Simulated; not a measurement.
Kinetic energies: the exact non-interacting value of the Kohn-Sham orbitals and orbital-free approximations, as 100 (|E| - |E exact|)/|E exact|, negative where the magnitude is too small. Species: Tm46+ [Ar] 3d5; Rn33+ [Kr] 4d10 4f7; Th86+ [He] 2s2; Li+ [He]. Calculated with a radial shooting solver on a logarithmic mesh with Libxc functionals: non-relativistic Kohn-Sham, exchange-only B88, spin-polarised, spherical densities, point nucleus. Every spin shell is full or empty, so the densities are truly spherical. Functionals are evaluated on that one density, not self-consistently.

| functional | Tm46+ | Rn33+ | Th86+ | Li+ |
|---|---|---|---|---|
| exact (hartree) | 11219.8 | 21308.8 | 9984.36 | 7.23173 |
| Thomas-Fermi | -5.67 | -4.65 | -11.33 | -10.02 |
| TF + vW | +38.21 | +31.06 | +74.70 | +89.98 |
| TF + vW/9 | -0.79 | -0.68 | -1.77 | +1.09 |
| APBEK | -0.03 | +0.04 | -1.67 | +0.62 |
| Thakkar | -0.67 | -0.78 | -1.56 | +0.98 |
| Pearson | -1.18 | -0.87 | -5.64 | -3.78 |
| LKT | +20.55 | +16.14 | +47.46 | +60.37 |
| PG1 | +16.28 | +12.63 | +40.45 | +52.81 |
| Ernzerhof | -0.40 | -0.44 | +0.13 | +4.58 |

Timing: 4 timed runs behind this took 0.05 to 0.18 s of wall time each, on one thread (processor not recorded).
